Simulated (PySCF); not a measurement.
Stepwise substitution at one centre (Ge F-OCH3). Gas-phase values, no solvent. One relaxed conformer stands for each flexible species; it need not be the lowest. Strings in code marks are SMILES.

The HOMO from two functionals at the same geometries (B3LYP-D3(BJ)/def2-SVP), both in PySCF: PBE-D3(BJ)/def2-TZVP and B3LYP-D3(BJ)/def2-TZVP. B3LYP has the VWN-RPA correlation part, as in Gaussian. 

| species | PBE-D3(BJ)/def2-TZVP (eV) |
|---|---|
| 0 of 4 F replaced by OCH3 (`[F][Ge]([F])([F])[F]`) | -10.47 |
| 1 of 4 F replaced by OCH3 (`[F][Ge]([F])([F])[O]C`) | -7.67 |
| 2 of 4 F replaced by OCH3 | -7.15 |
| 3 of 4 F replaced by OCH3 (`C[O][Ge]([F])([O]C)[O]C`) | -6.77 |

Q: What does B3LYP-D3(BJ)/def2-TZVP give for each?

A: 
- 0 of 4 F replaced by OCH3 (`[F][Ge]([F])([F])[F]`): -12.35
- 1 of 4 F replaced by OCH3 (`[F][Ge]([F])([F])[O]C`): -9.13
- 2 of 4 F replaced by OCH3: -8.57
- 3 of 4 F replaced by OCH3 (`C[O][Ge]([F])([O]C)[O]C`): -8.17
Over these rows, drawn at random from the members with no instability flagged (it was tested for open shells, ions and some series alone), PBE minus B3LYP-D3(BJ): mean +1.54 eV, from +1.40 eV to +1.88 eV.
